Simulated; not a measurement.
The table gives one normalised radial function P(r) = r R(r) (large component) of Lr15+ in [Hg] 5f8 (r in bohr). All-electron calculation, Dirac Kohn-Sham, PBEsol, spin-unpolarised, spherical densities, finite nucleus; open shells fill j = l - 1/2 first; Fermi nuclear charge, rms radius 5.95 fm (estimated from 0.836 A^(1/3) + 0.57 fm). Program: a radial shooting solver on a logarithmic mesh with Libxc functionals.

r	P
0.000647	0.0023
0.0009966	0.0050
0.001523	0.0106
0.002327	0.0223
0.003556	0.0457
0.005477	0.0917
0.00837	0.1716
0.01279	0.2930
0.01954	0.4287
0.0301	0.4658
0.046	0.2042
0.07029	-0.3720
0.1074	-0.6242
0.1654	0.2294
0.2528	0.9041
0.3863	-0.3935
0.5903	-1.5435
0.9093	-0.7901
1.389	-0.1061
2.123	-0.0025
3.244	0.0000

Which n and l does it have? It may be an empty orbital.

Answer. n = 5, l = 1: the number of nodes gives n - l - 1 = 3, the rise at small r points to l (this Dirac orbital starts outside the nucleus as r^gamma with gamma = sqrt((l + 1)^2 - (Z/c)^2) = 1.85; the j = 3/2 orbital of l + 1 starts with the same power, but with a smaller coefficient, and then steepens), and the extent must fit the shell. The curve is that of 5p3/2; the two j differ most near the nucleus, where j = l - 1/2 has the larger amplitude, and in heavy atoms j = l - 1/2 is also the more compact. 5p3/2: eigenvalue -575.53 eV, 3 radial nodes at r = 0.0543, 0.152, 0.353 bohr, <r> = 0.623 bohr, 90 % of the charge inside 0.882 bohr.

Run time: the calculation behind this took 2.8 s of wall time on one thread (processor not recorded).
